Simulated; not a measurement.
Question: The mean radii <r> (bohr) of the occupied orbitals of an atom or ion are listed with their occupations. Method: scalar-relativistic Kohn-Sham, B86b exchange with PBE correlation, spin-polarised, spherical densities, finite nucleus; Fermi nuclear charge, rms radius of each element as measured or else 0.836 A^(1/3) + 0.57 fm; computed with a radial shooting solver on a logarithmic mesh with Libxc functionals.

orbital  occ.      <r>
1s          2  0.01456
2s          2  0.06121
2p          6  0.05639
3s          2   0.1579
3p          6   0.1611
3d         10   0.1463
4s          2   0.3439
4p          6   0.3687
4d         10   0.3842
4f         14   0.3877
5s          2   0.7318
5p          6   0.8254
5d         10   0.9953
6s          2    1.670
6p          6    2.060

Name the element and its charge. Open shells, if any, are filled with parallel spins first.

Answer: Z = 88, radium, charge +2: Ra2+ in [Rn]. The 1s radius gives Z: for a bare nucleus <r> = (2 gamma + 1)/(2Z) with gamma = sqrt(1 - (Z/c)^2), 0.01439 bohr for Z = 88, and screening makes it slightly larger (0.01456 here). The occupations add up to 86, and the charge is Z minus that.

Run time: the run behind this needed 0.5 s of wall time on one thread (processor not recorded).
